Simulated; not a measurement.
Cost and result for the atomization energy of C5H8O2, SMILES `C=CCOC(C)=O` (15 atoms, 14 bonds).

Cartesian coordinates in Å:
```
C 0.450 0.849 2.009
C -0.150 -0.329 1.964
C -0.791 -0.935 0.763
O -0.721 -0.092 -0.380
C 0.262 -0.347 -1.264
C 0.231 0.648 -2.383
O 1.042 -1.252 -1.158
H 0.514 1.487 1.135
H 0.898 1.214 2.925
H -0.204 -0.947 2.857
H -0.326 -1.897 0.533
H -1.857 -1.103 0.948
H 0.429 1.647 -1.990
H -0.759 0.668 -2.839
H 0.984 0.387 -3.122
```

Total charge 0; spin multiplicity 1. All single points use the PBE0-D4/def2-TZVP geometry. It is one conformer, not always the lowest. Program: an electronic-structure code. All runs use 2 threads of an AMD EPYC 7R13 on a shared host and a share of an NVIDIA H100 80 GB. Times are those of one run each, without the atoms' runs, and a repeat can differ threefold. Electronic energies, without spin–orbit coupling; frozen cores. CCSD(T)/CBS adds CCSD(T) − MP2 in def2-TZVPP to the MP2 limit, and its time is that of the two runs behind it. T1 = 0.014. B3LYP takes the VWN-RPA correlation (the form of Gaussian; ORCA's B3LYP/G).

CCSD(T)/CBS is a level of theory with its own doubt, some kJ/mol a heavy atom from the limit and from the frozen cores, so smaller differences don't rank the functionals.

```json
{"level": "PBE-D4/def2-TZVPP (with forces)", "functions": "329", "wall time": "2.8 s", "atomization (kJ/mol)": "6607.1", "difference from CCSD(T)/CBS": "212.4", "per bond": "15.2"}
{"level": "B3LYP-D4/def2-TZVPP (with forces)", "functions": "329", "wall time": "2.9 s", "atomization (kJ/mol)": "6407.1", "difference from CCSD(T)/CBS": "12.4", "per bond": "0.9"}
{"level": "B2PLYP/def2-TZVPP", "functions": "329", "wall time": "3 s", "atomization (kJ/mol)": "6348.2", "difference from CCSD(T)/CBS": "-46.5", "per bond": "-3.3"}
{"level": "r2SCAN-D4/def2-TZVPP (with forces)", "functions": "329", "wall time": "3.2 s", "atomization (kJ/mol)": "6435.4", "difference from CCSD(T)/CBS": "40.7", "per bond": "2.9"}
{"level": "PBE0-D4/def2-TZVPP", "functions": "329", "wall time": "3.8 s", "atomization (kJ/mol)": "6454.7", "difference from CCSD(T)/CBS": "60.0", "per bond": "4.3"}
{"level": "ωB97M-V/def2-TZVPP (with forces)", "functions": "329", "wall time": "4.3 s", "atomization (kJ/mol)": "6423.6", "difference from CCSD(T)/CBS": "28.9", "per bond": "2.1"}
{"level": "ωB97X-V/def2-TZVPP", "functions": "329", "wall time": "4.8 s", "atomization (kJ/mol)": "6410.6", "difference from CCSD(T)/CBS": "15.9", "per bond": "1.1"}
{"level": "MP2/def2-QZVPP", "functions": "639", "wall time": "5 s", "atomization (kJ/mol)": "6470.2", "difference from CCSD(T)/CBS": "75.5", "per bond": "5.4"}
{"level": "CCSD(T)/def2-TZVPP", "functions": "329", "wall time": "9 s", "atomization (kJ/mol)": "6240.6", "difference from CCSD(T)/CBS": "-154.1", "per bond": "-11.0"}
{"level": "CCSD(T)/CBS(def2)", "functions": "–", "wall time": "14 s", "atomization (kJ/mol)": "6394.7", "difference from CCSD(T)/CBS": "0.0", "per bond": "0.0"}
```

The D4 term adds +46.5 kJ/mol with B3LYP and +24.9 kJ/mol with PBE0; it sums over pairs of atoms, weighted by their polarisabilities, and B3LYP, whose exchange is more repulsive, gets the larger term. In def2-TZVPP, CCSD(T) changes the Hartree–Fock value by +1613.2 kJ/mol (the triples alone add +109.3 kJ/mol) and MP2 changes it by +1752.1 kJ/mol; breaking electron pairs costs correlation energy, which Hartree–Fock lacks. From PBE to PBE0 (25 % exact exchange), in def2-TZVPP and without D4, the atomization energy moves by −147.8 kJ/mol: exact exchange takes away binding that semilocal exchange gives to molecules.
